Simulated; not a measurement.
A set of 12 reactions (substitution), with CCSD(T)/CBS values in kJ/mol:

```json
{"reaction": "`CC#CC(F)(F)F` + H–F → `FC(F)(F)F` + `C#CC`", "ΔE": "-1.6"}
{"reaction": "`BOC(C)C` + `[OH][InH2]` → `CC(C)[O][InH2]` + `BO`", "ΔE": "8.4"}
{"reaction": "`N#C[SiH2]CF` + `[OH][SnH3]` → `FC[O][SnH3]` + `N#C[SiH3]`", "ΔE": "14.2"}
{"reaction": "`BC[SiH](C)Cl` + `C[NH][AlH][NH2]` → `C[N](C)[AlH][NH2]` + `BC[SiH2]Cl`", "ΔE": "82.3"}
{"reaction": "`BN=CO` + HCl → `B/N=C\\Cl` + H₂O", "ΔE": "20.4"}
{"reaction": "`[CH3][Zn][CH2]C=O` + `[OH][In]([OH])[OH]` → `C[O][In]([OH])[OH]` + `O=C[CH2][ZnH]`", "ΔE": "99.1"}
{"reaction": "`O=[CH][Al]([OH])[SiH3]` + `C#CS` → `C#CSC=O` + `[OH][AlH][SiH3]`", "ΔE": "-21.6"}
{"reaction": "`CS[Si]O` + `CCB(O)O` → `CCB(O)OC` + `O[Si]S`", "ΔE": "55.3"}
{"reaction": "`ClC[CH2][InH2]` + CH₃OH → `COCCCl` + `[InH3]`", "ΔE": "74.3"}
{"reaction": "`B/C(O)=C/C` + `OC1=C(F)C1` → `COC1=C(F)C1` + `BC(=C)O`", "ΔE": "61.2"}
{"reaction": "`C[S][GeH]([CH3])[Cl]` + `[F][Hf]([F])([F])[SH]` → `C[S][Hf]([F])([F])[F]` + `[CH3][GeH]([SH])[Cl]`", "ΔE": "-1.4"}
{"reaction": "`C[SiH](F)CS` + `[SiH3]CS` → `[SiH3]CSCS` + `C[SiH2]F`", "ΔE": "51.0"}
```

Program: an electronic-structure code. Geometries: PBE0-D4/def2-TZVP. ΔE: electronic, gas phase. CCSD(T)/CBS is the MP2 limit (def2-TZVPP, def2-QZVPP) plus CCSD(T) − MP2 in def2-TZVPP, frozen cores. This one scheme is used for every species. Double bonds are as drawn, so ΔE can hold a change between cis and trans. Functionals use def2-TZVPP. B3LYP here is the variant with VWN-RPA as its local correlation; programs differ in this. def2 core potentials past Kr. For Ge, Hf, In, Sn outer-core shells are correlated without core-valence functions, which leaves a few kJ/mol of doubt a bond. Scalar relativity is left out up to krypton. Each species was taken in one conformer, which may not be the lowest. Close contacts that the SMILES don't draw, and that count in the energies: In···Cl 2.94 Å in `ClC[CH2][InH2]`; H···Hf 2.70 Å in `C[S][Hf]([F])([F])[F]`.

Problem. Give the mean, mean absolute and largest difference (level minus CCSD(T)/CBS, kJ/mol) for: PBE-D4, PBE0-D4, B3LYP-D4, ωB97X-V, ωB97M-V, B2PLYP, PBE0, HF/def2-TZVPP, MP2/def2-TZVPP, CCSD/def2-TZVPP, CCSD(T)/def2-TZVPP, HF/def2-QZVPP, SCS-MP2/def2-QZVPP, HF/CBS(def2). (Estimate.)

Solution. The calculation gave: 
```csv
level,mean,mean absolute,largest
PBE-D4,-2.7,4.2,-18.1
PBE0-D4,-2.0,4.5,-14.4
B3LYP-D4,-4.3,5.4,-18.1
ωB97X-V,-4.1,6.7,-21.3
ωB97M-V,-1.9,4.5,-14.8
B2PLYP,-3.1,4.4,-14.8
PBE0,-2.0,5.0,-15.7
HF/def2-TZVPP,-8.7,14.9,-38.0
MP2/def2-TZVPP,0.3,2.5,-7.8
CCSD/def2-TZVPP,-2.6,5.5,-15.0
CCSD(T)/def2-TZVPP,-2.6,3.9,-11.5
HF/def2-QZVPP,-8.7,14.8,-37.6
SCS-MP2/def2-QZVPP,-1.0,1.4,-3.7
HF/CBS(def2),-8.7,14.8,-37.5
```

The largest T1 diagnostic in the set is 0.017, for `[OH][In]([OH])[OH]` (customary mark 0.02).

CCSD(T)/CBS is a level of theory with its own doubt, and the functionals carry their triple-zeta basis error, so these figures describe this set and don't rank the functionals.

Wall-clock times of runs on species here (2 to 15 atoms): PBE-D4/def2-TZVPP single point (48 runs), 0.2 to 13 s each on 2 to 4 threads, plus one NVIDIA H100 GPU for 4 of the runs; B3LYP-D4/def2-TZVPP single point (48 runs), 0.25 to 17 s each on 2 to 4 threads, plus one NVIDIA H100 GPU for 4 of the runs; wB97X-V/def2-TZVPP single point (48 runs), 0.4 to 32 s each on 2 to 4 threads, plus one NVIDIA H100 GPU for 4 of the runs; PBE0-D4/def2-TZVP relaxation (48 runs), 0.65 to 96 s each on 2 to 4 threads, plus one NVIDIA H100 GPU for 7 of the runs; CCSD(T)/def2-TZVPP single point (46 runs), 0.25 s to 6.9 min each on 2 to 4 threads, plus one NVIDIA H100 GPU for 9 of the runs; PBE0-D4/def2-TZVP vibrational analysis (37 runs), 0.8 s to 6.5 min each on 2 to 4 threads, plus one NVIDIA H100 GPU for 3 of the runs. They ran on various AMD EPYC, Arm Neoverse and Intel Xeon processors (where recorded). Some hosts and some GPUs were shared, so the times are rough. The program was a development build.
